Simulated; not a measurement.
`BC(O)CC` + `CNC` → `BN(C)C` + `CCCO`  (ligand exchange at a B–C bond)

Calculated with an electronic-structure code (gas phase, PBE0-D4/def2-TZVP geometries, no zero-point term in ΔE). CBS: MP2 limit from def2 TZ/QZ plus the TZ coupled-cluster correction, frozen cores. DFT in def2-TZVPP. One conformer a species, not always the lowest. Close contacts that the SMILES don't draw, and that count in the energies: O···B 1.67 Å in `BC(O)CC`.

`BC(O)CC`:

Cartesian coordinates in Å:
```
B 0.179 -1.182 1.639
C 0.433 -0.535 0.251
O 0.463 0.446 1.411
C -0.635 -0.143 -0.719
C -0.323 1.110 -1.521
H 1.096 -1.686 2.225
H -0.945 -1.340 2.015
H 1.427 -0.580 -0.193
H 1.379 0.633 1.641
H -0.772 -0.999 -1.390
H -1.578 -0.031 -0.176
H -1.129 1.348 -2.218
H 0.595 0.989 -2.104
H -0.190 1.971 -0.860
```

`CNC`:

```xyz
10

C    -0.081   -0.949    0.743
N     0.325   -0.366   -0.514
C    -0.135    0.993   -0.675
H     0.337   -1.953    0.842
H    -1.171   -1.043    0.766
H     0.216   -0.361    1.628
H     1.333   -0.400   -0.598
H    -1.228    1.004   -0.729
H     0.244    1.407   -1.611
H     0.160    1.668    0.147
```

`BN(C)C`:

Cartesian coordinates in Å:
```
B 0.939 -0.350 1.221
N 0.116 -0.043 0.151
C 0.331 1.090 -0.720
C -1.046 -0.824 -0.210
H 0.686 -1.310 1.891
H 1.882 0.353 1.448
H 0.471 0.765 -1.757
H 1.215 1.639 -0.401
H -0.531 1.767 -0.699
H -0.952 -1.215 -1.230
H -1.157 -1.660 0.478
H -1.954 -0.212 -0.173
```

`CCCO`:

Z-matrix (Å, degrees):
```
C
C 1 1.519
H 1 1.094 2 111.3
H 1 1.092 2 111.4 3 120.2
H 1 1.093 2 111.1 3 -119.8
C 2 1.516 1 112.3 3 59.4
H 2 1.097 1 109.7 3 -61.9
H 2 1.094 1 110.5 3 -179.1
O 6 1.412 2 113.3 1 177.5
H 6 1.101 2 109.8 1 -57.8
H 6 1.094 2 109.9 1 59.5
H 9 0.961 6 108.2 2 59.3
```

CCSD(T)/CBS gives -155.5 kJ/mol.

(1) Another level gave -156.9 kJ/mol. Which?
A. PBE0/def2-TZVPP
B. HF/def2-TZVPP
C. PBE/def2-TZVPP
D. SCS-MP2/def2-TZVPP

Largest T1 diagnostic among the species: 0.012.

## Answers

(1) D. SCS-MP2/def2-TZVPP -156.9, PBE0 -149.7, PBE -145.2, HF/def2-TZVPP -176.1 kJ/mol.

From PBE to PBE0 (25 % exact exchange), in def2-TZVPP and without D4, ΔE moves by −4.5 kJ/mol. In def2-TZVPP, CCSD(T) changes the Hartree–Fock value by +21.2 kJ/mol (the triples alone add +2.9 kJ/mol) and MP2 changes it by +22.5 kJ/mol.

CCSD(T)/CBS has its own doubt, a few kJ/mol and more with outer-core shells, so smaller differences from it don't rank the levels.

Wall-clock times of runs on species here (10 to 14 atoms): PBE0-D4/def2-TZVPP single point (4 runs), 1.8 to 6 s each on 2 to 4 threads; PBE0-D4/def2-TZVP relaxation (4 runs), 12 to 36 s each on 2 to 4 threads; PBE0-D4/def2-TZVP vibrational analysis (3 runs), 67 s to 5 min each on 2 threads; CCSD(T)/def2-TZVPP single point (4 runs), 26 s to 4.6 min each on 2 to 4 threads. The processor was Arm Neoverse V1 (where recorded). Some hosts were shared, so the times are rough. The program was a development build.
